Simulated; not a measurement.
Species: At44+. Configuration: [Kr] 4d5. All-electron calculation, Dirac Kohn-Sham, relativistic LDA (MacDonald-Vosko exchange, VWN5 correlation), spin-unpolarised, spherical densities, finite nucleus; open shells fill j = l - 1/2 first; Fermi nuclear charge, rms radius 5.5391 fm. Program: a radial shooting solver on a logarithmic mesh with Libxc functionals.

Unscreened Slater integrals over Kohn-Sham orbitals (hartree). Large and small components are both included.

\begin{tabular}{lr}
integral & value \\ \hline
F0(4d5/2,4d5/2) & 2.5587 \\
F2(4d5/2,4d5/2) & 1.2998 \\
F4(4d5/2,4d5/2) & 0.88575 \\
F0(4d5/2,4d3/2) & 2.5840 \\
F2(4d5/2,4d3/2) & 1.3097 \\
G2(4d5/2,4d3/2) & 1.3006 \\
G4(4d5/2,4d3/2) & 0.88665 \\
F0(4d5/2,4p3/2) & 2.5335 \\
F2(4d5/2,4p3/2) & 1.2903 \\
G1(4d5/2,4p3/2) & 1.5837 \\
G3(4d5/2,4p3/2) & 1.0200 \\
F0(4d5/2,4p1/2) & 2.6254 \\
G3(4d5/2,4p1/2) & 1.0654 \\
F0(4d3/2,4d3/2) & 2.6105 \\
F2(4d3/2,4d3/2) & 1.3217 \\
F0(4d3/2,4p3/2) & 2.5576 \\
F2(4d3/2,4p3/2) & 1.2970 \\
G1(4d3/2,4p3/2) & 1.5691 \\
G3(4d3/2,4p3/2) & 1.0140 \\
F0(4d3/2,4p1/2) & 2.6533 \\
G1(4d3/2,4p1/2) & 1.7008 \\
F0(4p3/2,4p3/2) & 2.5174 \\
F2(4p3/2,4p3/2) & 1.3038 \\
F0(4p3/2,4p1/2) & 2.6044 \\
G2(4p3/2,4p1/2) & 1.2983 \\
F0(4p1/2,4p1/2) & 2.7068 \\
\end{tabular}

Timing: the calculation behind this took 0.07 s of wall time on one thread (processor not recorded).
